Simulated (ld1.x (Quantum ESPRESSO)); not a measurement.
# Cr ultrasoft: all-electron and pseudo phase curves

chromium (Cr), ultrasoft, made with ld1.x (Quantum ESPRESSO) 7.5 (PBE, scalar-relativistic). Core [Ne] 3s2, reference 3p6 3d5 4s0 4p0 (charge +1). Waves: 4s (bound, empty): rcut 1.55, rcutus 2.05 bohr; 4s channel at -0.35 Ry: rcut 1.55, rcutus 2.05 bohr; 3p (bound): rcut 1.60, rcutus 1.90 bohr; 4p (bound, empty): rcut 1.60, rcutus 1.90 bohr; 3d (bound): rcut 1.50, rcutus 1.85 bohr; 3d channel at 1.2 Ry: rcut 1.50, rcutus 1.85 bohr. Local part: all-electron potential smoothed inside 1.60 bohr (lloc = -1). Core correction: none. Augmentation charge: built from norm-conserving waves at rcut, not smoothed further.

The phase is arctan(r·u′/u) with u = r·R(r), unwrapped; energies in Ry, scanned from -6 to 5 Ry. A pole is an energy at which the radial function vanishes at the test radius. The pseudo phase is shifted by a multiple of π to meet the all-electron one at the reference energy, and phase errors are pseudo minus all-electron; the curves can meet again beyond the range given. Levels narrower than the energy grid can be missing from the lists of poles.

```json
{"channel": "s", "radius (bohr)": "2.26", "reference energy (Ry)": "-0.73", "poles, all-electron": "-5.90, 3.18", "poles, pseudo": "3.02", "unbroken range about the reference energy with phases within 0.05 rad": "above -5.6", "phase error 1 Ry above the reference energy (rad)": "-0.007"}
{"channel": "p", "radius (bohr)": "2.26", "reference energy (Ry)": "-0.44", "poles, all-electron": "-3.76, 4.29", "poles, pseudo": "-3.75, 2.81", "unbroken range about the reference energy with phases within 0.05 rad": "not even at the reference energy", "phase error 1 Ry above the reference energy (rad)": "+1.161"}
{"channel": "d", "radius (bohr)": "2.26", "reference energy (Ry)": "-0.73", "poles, all-electron": "-0.33", "poles, pseudo": "-0.26, 1.18", "unbroken range about the reference energy with phases within 0.05 rad": "-0.9 to -0.2", "phase error 1 Ry above the reference energy (rad)": "+0.085"}
```

A Bessel basis up to 400 Ry misses an occupied level by 0.24 Ry, so cutoffs and ghosts were not judged. Its overlap operator is not positive definite in a basis up to 400 Ry (lowest eigenvalue s -0.36, p -0.0013), so the file is unfit for use: the generalised eigenproblem breaks down once the basis is large enough, and its test numbers describe a broken file.

Phases in the s channel:

```json
{"E (Ry)": "-6.00", "all-electron": "0.013", "pseudo": "-1.777"}
{"E (Ry)": "-5.74", "all-electron": "-1.707", "pseudo": "-1.783"}
{"E (Ry)": "-5.48", "all-electron": "-1.750", "pseudo": "-1.790"}
{"E (Ry)": "-5.22", "all-electron": "-1.770", "pseudo": "-1.797"}
{"E (Ry)": "-4.96", "all-electron": "-1.784", "pseudo": "-1.804"}
{"E (Ry)": "-4.70", "all-electron": "-1.796", "pseudo": "-1.813"}
{"E (Ry)": "-4.44", "all-electron": "-1.808", "pseudo": "-1.822"}
{"E (Ry)": "-4.18", "all-electron": "-1.820", "pseudo": "-1.833"}
{"E (Ry)": "-3.92", "all-electron": "-1.833", "pseudo": "-1.845"}
{"E (Ry)": "-3.66", "all-electron": "-1.848", "pseudo": "-1.858"}
{"E (Ry)": "-3.40", "all-electron": "-1.864", "pseudo": "-1.874"}
{"E (Ry)": "-3.14", "all-electron": "-1.883", "pseudo": "-1.892"}
{"E (Ry)": "-2.88", "all-electron": "-1.905", "pseudo": "-1.914"}
{"E (Ry)": "-2.62", "all-electron": "-1.932", "pseudo": "-1.939"}
{"E (Ry)": "-2.36", "all-electron": "-1.964", "pseudo": "-1.971"}
{"E (Ry)": "-2.10", "all-electron": "-2.004", "pseudo": "-2.010"}
{"E (Ry)": "-1.84", "all-electron": "-2.055", "pseudo": "-2.061"}
{"E (Ry)": "-1.58", "all-electron": "-2.124", "pseudo": "-2.128"}
{"E (Ry)": "-1.32", "all-electron": "-2.219", "pseudo": "-2.222"}
{"E (Ry)": "-1.06", "all-electron": "-2.357", "pseudo": "-2.359"}
{"E (Ry)": "-0.80", "all-electron": "-2.566", "pseudo": "-2.566"}
{"E (Ry)": "-0.54", "all-electron": "-2.881", "pseudo": "-2.882"}
{"E (Ry)": "-0.28", "all-electron": "-3.297", "pseudo": "-3.298"}
{"E (Ry)": "-0.02", "all-electron": "-3.704", "pseudo": "-3.708"}
{"E (Ry)": "0.24", "all-electron": "-4.004", "pseudo": "-4.011"}
{"E (Ry)": "0.50", "all-electron": "-4.202", "pseudo": "-4.210"}
{"E (Ry)": "0.76", "all-electron": "-4.333", "pseudo": "-4.343"}
{"E (Ry)": "1.02", "all-electron": "-4.425", "pseudo": "-4.434"}
{"E (Ry)": "1.28", "all-electron": "-4.491", "pseudo": "-4.502"}
{"E (Ry)": "1.54", "all-electron": "-4.542", "pseudo": "-4.553"}
{"E (Ry)": "1.80", "all-electron": "-4.583", "pseudo": "-4.593"}
{"E (Ry)": "2.06", "all-electron": "-4.615", "pseudo": "-4.626"}
{"E (Ry)": "2.32", "all-electron": "-4.643", "pseudo": "-4.654"}
{"E (Ry)": "2.58", "all-electron": "-4.667", "pseudo": "-4.678"}
{"E (Ry)": "2.84", "all-electron": "-4.688", "pseudo": "-4.699"}
{"E (Ry)": "3.10", "all-electron": "-4.707", "pseudo": "-4.718"}
{"E (Ry)": "3.36", "all-electron": "-4.725", "pseudo": "-4.735"}
{"E (Ry)": "3.62", "all-electron": "-4.741", "pseudo": "-4.752"}
{"E (Ry)": "3.88", "all-electron": "-4.757", "pseudo": "-4.767"}
{"E (Ry)": "4.14", "all-electron": "-4.772", "pseudo": "-4.782"}
{"E (Ry)": "4.40", "all-electron": "-4.787", "pseudo": "-4.797"}
{"E (Ry)": "4.66", "all-electron": "-4.803", "pseudo": "-4.812"}
{"E (Ry)": "4.92", "all-electron": "-4.818", "pseudo": "-4.827"}
```

Time and hardware: the run behind this took 2.3 s of wall time on one thread (processor not recorded).
